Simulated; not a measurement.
Reactions of C₂H₁₀B₂Si (`CCBB[SiH3]`).

Gas-phase electronic energies from the program, PBE0-D4/def2-TZVP geometries. CCSD(T)/CBS adds triple-zeta CCSD(T) − MP2 to the extrapolated MP2 energy (def2 sets, frozen cores). For Br, Se outer-core shells are correlated without core-valence functions, which leaves a few kJ/mol of doubt a bond. Scalar relativity is left out up to krypton. Each species was taken in one conformer, which may not be the lowest.

Task: Order these by ΔE at CCSD(T)/CBS, lowest first. (Best estimate.)
A. `CCBB[SiH3]` + `C=CC=C` → `C=CC(=C)[SiH3]` + `BBCC`
B. `CCBB[SiH3]` + `Sc1ccccc1` → `CCSc1ccccc1` + `BB[SiH3]`
C. `CCBB[SiH3]` + `[OH][Al]([Cl])[Br]` → `[SiH3][O][Al]([Cl])[Br]` + `BBCC`
D. `CCBB[SiH3]` + `BC([SiH3])S[SiH3]` → `BC([SiH3])B[SiH3]` + `CCBS[SiH3]`
E. `CCBB[SiH3]` + `O[SiH2][SeH]` → `O[SiH2][Se][SiH3]` + `BBCC`
F. `CCBB[SiH3]` + `B[SiH2]CS` → `B[SiH2]CS[SiH3]` + `BBCC`
G. `CCBB[SiH3]` + `NC(O)O` → `OC(O)N[SiH3]` + `BBCC`

Result: D (-1.92 eV), C (-1.16 eV), E (-0.75 eV), F (-0.61 eV), G (-0.44 eV), A (-0.01 eV), B (+0.34 eV).

Largest T1 diagnostic: 0.015, for `BB[SiH3]`.

Wall-clock times of runs on species here: PBE0-D4/def2-TZVP vibrational analysis (12 runs), 47 s to 3.8 min each. They ran on 2 to 4 threads of various AMD EPYC, Arm Neoverse and Intel Xeon processors (where recorded), plus one NVIDIA H100 GPU for one of the runs. Some shared hosts and GPUs; development build.
